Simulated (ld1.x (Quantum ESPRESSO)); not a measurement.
## Transferability test, RRKJ potential for Sc (Z = 21)

ld1.x (Quantum ESPRESSO) 7.5 input, shortened:

```
&input
   title='Sc', zed=21., rel=1, dft='PBE', iswitch=3,
   config='[Ar] 3d1 4s2 4p0'
 /
 &inputp
   pseudotype=2, tm=.false., rho0=0.02, lloc=2,
   nlcc=.true., rcore=0.75
 /
3
3S  1  0   2.00   0.00  1.50  1.50  0.0
3P  2  1   6.00   0.00  1.85  1.85  0.0
3D  3  2   1.00   0.00  1.25  1.25  0.0
 &test
   configts(1)='3s2 3p6 3d1 4s2 4p0'
 /
```

Occupied shells without a wave of their own: 4s. They enter only through the test configuration that unscreens the potential, and ld1.x also counts them in the model core charge.

Energies are relative to the spin-unpolarised reference configuration 3s2 3p6 3d1 4s2 4p0; without spin polarisation the order of configurations can differ from experiment.

ld1.x takes every shell without a wave as core, so the model core holds the 4s electrons as well and exchange and correlation see them twice. This cancels in the reference configuration, but the file is broken for other ones, and its errors say nothing about a proper core correction.

```
valence configuration  charge  ΔE all-electron (eV)  error AE − PS (meV)
  3s2 3p6 3d1 4s1 4p0      +1                 6.897                 -233
  3s2 3p6 3d1 4s0 4p0      +2                19.665                 -913
  3s2 3p6 3d0 4s0 4p0      +3                44.535                -1269
  3s1 3p6 3d1 4s2 4p0      +1                61.972                 +7.4
  3s2 3p6 3d1 4s1 4p1       0                 2.779                  -88
  3s2 3p6 3d0 4s2 4p0      +1                 8.381                 -5.9
3s2 3p6 3d1 4s1.5 4p0    +0.5                 2.754                  -69
```

Levels in the configuration 3s2 3p6 3d1 4s0 4p0:

```tsv
level	all-electron (eV)	pseudo (eV)
3s	-70.402	-70.757
3p	-48.952	-49.303
3d	-17.912	-18.310
```

The run behind this took 1.8 s (wall time) on one thread (processor not recorded).
